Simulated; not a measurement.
Calculated with an electronic-structure code (gas phase, PBE0-D4/def2-TZVP geometries, no zero-point term in ΔE). CCSD(T)/CBS adds triple-zeta CCSD(T) − MP2 to the extrapolated MP2 energy (def2 sets, frozen cores). This one scheme is used for every species. Functionals use def2-TZVPP. One conformer a species, not always the lowest.

Consider the substitution at a C–Si bond: `F[SiH]([SiH3])[CH2][AlH2]` + `N[SiH2]N` → `N[SiH2]N[CH2][AlH2]` + `F[SiH2][SiH3]`.

`F[SiH]([SiH3])[CH2][AlH2]`:

Cartesian coordinates in Å:
```
F -0.414 -2.153 1.861
Si -0.019 -1.335 0.536
Si -1.780 0.054 -0.160
C 1.325 -0.102 0.709
Al 1.064 1.152 -0.814
H 0.281 -2.333 -0.522
H -1.008 1.130 -0.928
H -2.446 0.815 0.929
H -2.785 -0.446 -1.131
H 1.210 0.481 1.629
H 2.320 -0.555 0.701
H 1.042 2.712 -0.523
H 1.211 0.580 -2.289
```

`N[SiH2]N`:

```xyz
9

N     0.994   -0.246    1.039
Si   -0.095    0.543   -0.019
N    -0.840   -0.637   -1.009
H     0.687   -0.964    1.674
H     1.816    0.229    1.374
H     0.757    1.562   -0.699
H    -1.250    1.255    0.602
H    -1.770   -0.492   -1.365
H    -0.300   -1.249   -1.598
```

`N[SiH2]N[CH2][AlH2]`:

Z-matrix (Å, degrees):
```
Si
N 1 1.713
N 1 1.712 2 108.2
H 1 1.494 2 103.9 3 125.2
H 1 1.495 2 116.9 3 -116.8
C 2 1.455 1 124.3 3 -159.5
H 2 1.008 1 117.6 3 40.4
H 3 1.006 1 120.4 2 -145.5
H 3 1.006 1 122.0 2 62.9
Al 6 1.962 2 114.4 1 169.6
H 6 1.101 2 109.6 1 49.8
H 6 1.105 2 113.2 1 -65.7
H 10 1.592 6 118.8 2 9.2
H 10 1.589 6 120.5 2 -172.0
```

`F[SiH2][SiH3]`:

Z-matrix (Å, degrees):
```
Si
Si 1 2.343
F 1 1.607 2 109.8
H 1 1.486 2 111.3 3 -119.2
H 1 1.486 2 111.3 3 119.2
H 2 1.489 1 108.2 3 179.8
H 2 1.487 1 110.7 3 60.5
H 2 1.487 1 110.7 3 -60.8
```

(1) Is it downhill or uphill in electronic energy at CCSD(T)/CBS, and by how much? (An estimate is asked.)

(2) What do these levels give: ωB97X-V, PBE, r2SCAN, SCS-MP2/def2-TZVPP, CCSD(T)/def2-TZVPP, HF/CBS(def2)? (Best estimate.)

Largest T1 diagnostic among the species: 0.012.

Results:

(1) Computed: Uphill: ΔE = +1.37 eV.

(2) Computed: ωB97X-V 1.30, PBE 1.34, r2SCAN 1.44, SCS-MP2/def2-TZVPP 1.28, CCSD(T)/def2-TZVPP 1.34, HF/CBS(def2) 1.05 eV.

The D4 term adds +0.08 eV with B3LYP and +0.04 eV with PBE0; it sums over pairs of atoms, weighted by their polarisabilities, and B3LYP, whose exchange is more repulsive, gets the larger term. In def2-TZVPP, CCSD(T) changes the Hartree–Fock value by +0.28 eV (the triples alone add +0.04 eV) and MP2 changes it by +0.33 eV.

B3LYP here is the variant with VWN-RPA as its local correlation; programs differ in this.

Wall-clock times of runs on species here (8 to 14 atoms): PBE0-D4/def2-TZVPP single point (4 runs), 1.9 to 6 s each on 2 to 4 threads; wB97X-V/def2-TZVPP single point (4 runs), 3.8 to 14 s each on 2 to 4 threads; PBE0-D4/def2-TZVP relaxation (4 runs), 8.5 to 50 s each on 2 to 4 threads; PBE0-D4/def2-TZVP vibrational analysis (2 runs), 40 to 53 s each on 2 threads; CCSD(T)/def2-TZVPP single point (4 runs), 3.8 s to 5.9 min each on 2 to 4 threads, plus one NVIDIA H100 GPU for one of the runs. They ran on various AMD EPYC, Arm Neoverse and Intel Xeon processors (where recorded). Some hosts and some GPUs were shared with other jobs. The program was a development build.
